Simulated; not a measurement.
## Ligand exchange: C3H7Br + Cd(CH3)(SH) → C3H8S + Cd(CH3)Br

Species: C3H7Br (2-bromopropane) `CC(C)Br`, singlet; Cd(CH3)(SH), singlet; C3H8S (2-propanethiol) `CC(C)S`, singlet; Cd(CH3)Br, singlet. The partners trade Br for SH: C–Br and Cd–SH bonds give way to C–SH and Cd–Br.

Shapes, held fixed at every level: PBE0-D4/def2-TZVP. Flexible molecules stand in one conformer, not always the lowest. Programs: an electronic-structure code. Electronic energies: no zero-point or thermal term.

| level | kind | ΔE (kJ/mol) | less CCSD(T)/def2-TZVPP | core time (sum over the molecules) |
| --- | --- | --- | --- | --- |
| PBE-D4/def2-TZVPP | GGA | -50.9 | +2.6 | 25 s |
| B3LYP-D4/def2-TZVPP | global hybrid | -55.8 | -2.3 | 49 s |
| BHLYP-D4/def2-TZVPP | global hybrid | -63.0 | -9.5 | 32 s |
| r2SCAN0-D4/def2-TZVPP | global hybrid | -59.6 | -6.1 | 48 s |
| wB97X-V/def2-TZVPP | range-separated hybrid | -60.1 | -6.6 | 82 s |
| CCSD/def2-SVP | coupled cluster or CI | -71.9 | -18.4 | – |
| CCSD(T)/def2-TZVPP | coupled cluster or CI | -53.5 | 0.0 | 22 min |

The highest level, CCSD(T)/def2-TZVPP, gives ΔE = -53.5 kJ/mol; the levels span -71.9 to -50.9. The column of differences is taken from that level and isn't an error. No measured value is set beside it here. For atoms past krypton def2 sets carry core potentials with scalar relativity. Relativity is left out for Br. Outer-core shells of Br, Cd are correlated in most correlated rows, in sets that cover them unevenly. Core time is wall time times threads, on shared x86 and Arm servers, and rough.

Time and hardware: 31 timed runs behind this (inputs of 6 to 12 atoms) needed 1.1 s to 3.1 min of wall time each (median 4.3 s), on 2 to 4 threads of Arm Neoverse V1 (where recorded). Among them: PBE-D4/def2-TZVPP single point (4 runs), 1.1 to 3.3 s each; PBE0-D4/def2-TZVP vibrational analysis (3 runs), 34 s to 2.5 min each. Each time covers all that its run computed. Some hosts were shared with other jobs. The program was a development build.
